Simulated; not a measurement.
C₂H₆AlN (`C[N]1[CH2][AlH]1`), relaxed with RKS PBE0-D4/def2-TZVP in the Gaussian-basis code of the program from a PBE-D4/def2-SVP geometry. The force threshold is 0.005 eV/Å; the program also tests the step.

Total charge 0; spin multiplicity 1.

Start:

```xyz
10

C     1.296    0.295    0.500
N     0.091    0.143   -0.257
C    -1.110   -0.556    0.321
Al   -1.155    0.160   -1.492
H     2.063    0.838   -0.089
H     1.126    0.865    1.446
H     1.731   -0.691    0.798
H    -0.960   -1.636    0.555
H    -1.586   -0.042    1.189
H    -1.496    0.624   -2.970
```

(1) How much energy does the relaxation release, and in how many steps? (Best estimate.)

(2) Which bonds change most? (Best estimate.)

(3) Give the relaxed structure. (Estimate.)

Results:

(1) Computed: 5.00 kJ/mol, in 7 steps, 2 of them rejected.

(2) The calculation gave: C3–Al4 from 1.950 to 1.916 Å; N2–Al4 from 1.755 to 1.723 Å; C3–H9 from 1.115 to 1.096 Å; C3–H8 from 1.115 to 1.096 Å.

(3) The calculation gave: 
```xyz
10

C     1.288    0.292    0.504
N     0.100    0.147   -0.267
C    -1.100   -0.549    0.309
Al   -1.132    0.161   -1.471
H     2.053    0.820   -0.071
H     1.106    0.860    1.428
H     1.701   -0.684    0.801
H    -0.948   -1.611    0.530
H    -1.553   -0.041    1.167
H    -1.515    0.604   -2.929
```

Wall times of runs on this molecule (10 atoms): PBE0-D4/def2-SVP single point, 1.2 s; PBE0-D4/def2-TZVP relaxation, 29 s; PBE0-D4/def2-TZVP vibrational analysis, 2.3 min. They ran on 2 threads of Arm Neoverse V2. The hosts were shared, and the program was a development build.
